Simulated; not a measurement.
Q: These are the eigenvalues of the occupied orbitals of an atom or ion with whole-number occupations (eV). All-electron calculation, Dirac Kohn-Sham, PBE, spin-unpolarised, spherical densities, point nucleus. Program: a radial shooting solver on a logarithmic mesh with Libxc functionals.

| orbital | eigenvalue |
|---|---|
| 1s1/2 | -152428.0 |
| 2s1/2 | -31591.60 |
| 2p1/2 | -30618.06 |
| 2p3/2 | -24114.68 |
| 3s1/2 | -9967.551 |
| 3p1/2 | -9534.754 |
| 3p3/2 | -7977.339 |
| 3d3/2 | -7339.014 |
| 3d5/2 | -7044.414 |
| 4s1/2 | -4227.303 |
| 4p1/2 | -4029.614 |
| 4p3/2 | -3551.546 |
| 4d3/2 | -3256.374 |
| 4d5/2 | -3167.460 |
| 4f5/2 | -2802.977 |
| 4f7/2 | -2775.481 |

Which element is it, and in what charge state? The configuration may be excited. Open shells, if any, are shared by 2j + 1.

A: Z = 102, nobelium, charge +51: No51+ in [Kr] 4d10 4f5. The list shows which subshells hold electrons but not how many an open one holds; the 1s level, -5601.6 hartree, gives Z - s = 105.8 by -(Z - s)^2/2, which with screening and relativity narrows Z to a few neighbours, and the depths of the outer levels then fix element, charge and occupations together.

Run time: the run behind this took 0.14 s of wall time on one thread (processor not recorded).
